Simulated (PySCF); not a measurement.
Isomers of C7H9Cl, one GFN2-xTB conformer each. Single-point energies are computed at PBE0/pcSseg-1 (PySCF, gas phase, no added dispersion term), electronic only.

```tsv
SMILES	GFN2-xTB relative energy (kcal/mol)
CC1=CC(Cl)=CCC1	6.6
ClCC1=CC=CCC1	14.3
ClC[C@@]12CC=C[C@@H]1C2	15.9
Cl[C@@]12C=C[C@@H](CC1)C2	0.0
```

Conformers: `[CH3:1][C:2]1=[CH:3][C:4]([Cl:5])=[CH:6][CH2:7][CH2:8]1` with C2–C3–C4–Cl5 -166°, C4–C6–C7–C8 -32°, C6–C7–C8–C2 45°, C1–C2–C8–C7 151°; `[Cl:1][CH2:2][C:3]1=[CH:4][CH:5]=[CH:6][CH2:7][CH2:8]1` with Cl1–C2–C3–C4 -108°, C3–C4–C5–C6 14°, C5–C6–C7–C8 -31°, C6–C7–C8–C3 45°, C2–C3–C8–C7 152°; `[Cl:1][CH2:2][C@@:3]12[CH2:4][CH:5]=[CH:6][C@@H:7]1[CH2:8]2` with Cl1–C2–C3–C4 70°.

**Question.** What does PBE0/pcSseg-1 give for the same structures?

**Answer.** 
```
                   SMILES  PBE0/pcSseg-1 E (Eh)  PBE0/pcSseg-1 (kcal/mol)  GFN2-xTB (kcal/mol)  point group
          CC1=CC(Cl)=CCC1            -731.80356                       0.0                  6.6           C1
Cl[C@@]12C=C[C@@H](CC1)C2            -731.80243                       0.7                  0.0            –
            ClCC1=CC=CCC1            -731.79979                       2.4                 14.3           C1
  ClC[C@@]12CC=C[C@@H]1C2            -731.78551                      11.3                 15.9           C1
```

GFN2-xTB puts Cl[C@@]12C=C[C@@H](CC1)C2 lowest instead; measured from each level's own lowest isomer, the values differ by up to 11.9 kcal/mol (ClCC1=CC=CCC1: 14.3 against 2.4). As drawn, the highest has a three-membered ring and a quaternary carbon, which the lowest lacks. Neighbours under 2.5 kcal/mol apart (CC1=CC(Cl)=CCC1 and Cl[C@@]12C=C[C@@H](CC1)C2; Cl[C@@]12C=C[C@@H](CC1)C2 and ClCC1=CC=CCC1) can change places with a better method, another conformer or zero-point energy.

**Question.** Which frontier levels, dipoles and rotational constants go with these structures?

**Answer.** 
| SMILES | HOMO (eV, PBE0/pcSseg-1) | LUMO (eV) | dipole (D) | A, B, C (MHz) |
| --- | --- | --- | --- | --- |
| CC1=CC(Cl)=CCC1 | -6.21 | -0.87 | 2.68 | 3049, 1169, 870.4 |
| Cl[C@@]12C=C[C@@H](CC1)C2 | -7.32 | 0.09 | 2.34 | 3439, 1485, 1343 |
| ClCC1=CC=CCC1 | -6.40 | -1.16 | 2.21 | 4006, 971.4, 862.3 |
| ClC[C@@]12CC=C[C@@H]1C2 | -6.88 | 0.22 | 2.02 | 4157, 1093, 978.9 |

**Question.** As an exercise, what shares would exp(−E/RT) give at 500 K from these electronic energies alone (no entropy, no degeneracies)?

**Answer.** RT = 0.994 kcal/mol: CC1=CC(Cl)=CCC1 63.2 %, Cl[C@@]12C=C[C@@H](CC1)C2 31.0 %, ClCC1=CC=CCC1 5.8 %, ClC[C@@]12CC=C[C@@H]1C2 under 0.1 %.

Time and hardware: 4 timed runs behind this (PBE0/pcSseg-1 NMR shielding; inputs of 17 atoms) took 26 s to 2.8 min of wall time each, on one thread of various Arm Neoverse and Intel Xeon processors (where recorded). Some hosts were shared, so the times are rough.
